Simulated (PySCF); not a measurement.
Intended: CHI2, charge +1, singlet, geometry from GFN2-xTB (a state made from the parent by changing its charge) (core potentials on I), WB97X/def2-SVP (PySCF).

Input for PySCF:
```python
from pyscf import gto, scf, dft

mol = gto.Mole()
mol.atom = '''
    I    -1.79786661   -0.09182660   -0.10344124
    C    -0.02081565    0.82745468    0.16619992
    I     1.80112302   -0.03762095    0.07744081
    H    -0.04769604    1.89599237    0.38082301
'''
mol.basis = 'def2-svp'
mol.ecp = {'I': 'def2-svp'}
mol.charge = 1
mol.verbose = 4
mol.build()

mf = dft.RKS(mol)
mf.xc = 'wb97x'
mf.omega = 0.5669
mf.kernel()
```

What the program printed (banner, timings and long lists left out):

```
PySCF version 2.14.0

[INPUT] verbose = 4
[INPUT] num. atoms = 4
[INPUT] num. electrons = 56
[INPUT] charge = 1
[INPUT] spin (= nelec alpha-beta = 2S) = 0
[INPUT] symmetry False subgroup None
[INPUT] Mole.unit = angstrom
[INPUT] Symbol           X                Y                Z      unit          X                Y                Z       unit  Magmom
[INPUT]  1 I     -1.797866610000  -0.091826600000  -0.103441240000 AA   -3.397475501400  -0.173527124950  -0.195475613585 Bohr   0.0
[INPUT]  2 C     -0.020815650000   0.827454680000   0.166199920000 AA   -0.039335877605   1.563662725690   0.314072330725 Bohr   0.0
[INPUT]  3 I      1.801123020000  -0.037620950000   0.077440810000 AA    3.403629224450  -0.071093292046   0.146341921764 Bohr   0.0
[INPUT]  4 H     -0.047696040000   1.895992370000   0.380823010000 AA   -0.090132452826   3.582906313565   0.719651190833 Bohr   0.0

nuclear repulsion = 183.146206467883
number of shells = 29
number of NR pGTOs = 153
number of NR cGTOs = 71
basis = def2-svp
ecp = {'I': 'def2-svp'}

******** <class 'pyscf.dft.rks.RKS'> ********
method = RKS
initial guess = minao
damping factor = 0
level_shift factor = 0
DIIS = <class 'pyscf.scf.diis.CDIIS'>
diis_start_cycle = 1
diis_space = 8
diis_damp = 0
SCF conv_tol = 1e-09
SCF conv_tol_grad = None
SCF max_cycles = 50
direct_scf = True
direct_scf_tol = 1e-13
XC library pyscf.dft.libxc version 7.1.2
    S. Lehtola, C. Steigemann, M. J. T. Oliveira, and M. A. L. Marques,  SoftwareX 7, 1–5 (2018)
XC functionals = wb97x
    J.-D. Chai and M. Head-Gordon,  J. Chem. Phys. 128, 084106 (2008)
radial grids:
    Treutler-Ahlrichs [JCP 102, 346 (1995); DOI:10.1063/1.469408] (M4) radial grids

becke partition: Becke, JCP 88, 2547 (1988); DOI:10.1063/1.454033
pruning grids: <function nwchem_prune>
grids dens level: 3
symmetrized grids: False
atomic radii adjust function: <function treutler_atomic_radii_adjust>
small_rho_cutoff = 0
Set gradient conv threshold to 3.16228e-05
Initial guess from minao.
tot grids = 67848
init E= -571.072888120929
  HOMO = -1.37017709596419  LUMO = -1.06869572864036  gap/eV = 8.20373
cycle= 1 E= -631.534453346047  delta_E= -60.5  |g|= 3.58  |ddm|= 10.9
  HOMO = -0.361869144869464  LUMO = -0.328688776811692  gap/eV = 0.90288
cycle= 2 E= -632.034149022632  delta_E= -0.5  |g|= 2.78  |ddm|= 7.18
  HOMO = -0.510285613493382  LUMO = -0.157556327124764  gap/eV = 9.59825
cycle= 3 E= -633.572945604307  delta_E= -1.54  |g|= 0.905  |ddm|= 3.22
  HOMO = -0.593238252429685  LUMO = -0.337391622077378  gap/eV = 6.96194
cycle= 4 E= -633.837770266897  delta_E= -0.265  |g|= 0.187  |ddm|= 0.996
  HOMO = -0.591981585098808  LUMO = -0.278425499370249  gap/eV = 8.53230
cycle= 5 E= -633.849728452394  delta_E= -0.012  |g|= 0.0274  |ddm|= 0.24
  HOMO = -0.594345731218518  LUMO = -0.276118996048934  gap/eV = 8.65939
cycle= 6 E= -633.850330074685  delta_E= -0.000602  |g|= 0.00903  |ddm|= 0.0721
  HOMO = -0.594066120518117  LUMO = -0.275478041165762  gap/eV = 8.66922
cycle= 7 E= -633.850435488102  delta_E= -0.000105  |g|= 0.00463  |ddm|= 0.0321
  HOMO = -0.594477487326964  LUMO = -0.275273986504898  gap/eV = 8.68597
cycle= 8 E= -633.85045991152  delta_E= -2.44e-05  |g|= 0.00161  |ddm|= 0.0167
  HOMO = -0.594666277377324  LUMO = -0.275155357163102  gap/eV = 8.69433
cycle= 9 E= -633.850463353836  delta_E= -3.44e-06  |g|= 0.000345  |ddm|= 0.007
  HOMO = -0.594697485183731  LUMO = -0.275143045250624  gap/eV = 8.69552
cycle= 10 E= -633.850463513388  delta_E= -1.6e-07  |g|= 0.000102  |ddm|= 0.00134
  HOMO = -0.594702116667565  LUMO = -0.275146760015222  gap/eV = 8.69554
cycle= 11 E= -633.850463520578  delta_E= -7.19e-09  |g|= 1.63e-05  |ddm|= 0.000272
  HOMO = -0.594703128639189  LUMO = -0.275146430175139  gap/eV = 8.69558
cycle= 12 E= -633.85046352091  delta_E= -3.32e-10  |g|= 5.1e-06  |ddm|= 6.9e-05
  HOMO = -0.594703294069482  LUMO = -0.275147009281145  gap/eV = 8.69557
Extra cycle  E= -633.850463520934  delta_E= -2.48e-11  |g|= 2.87e-06  |ddm|= 1.59e-05
converged SCF energy = -633.850463520934
```

Why isn't this the intended calculation, and what should change?

Omega was given in inverse ångström, but PySCF reads inverse bohr. The run ends without an error, but with the wrong result: -633.85046 Eh against -633.79126 Eh for the correct input (-37.15 kcal/mol). Mend: drop the line or give bohr^-1.
```diff
 mf.xc = 'wb97x'
-mf.omega = 0.5669
 mf.kernel()
```
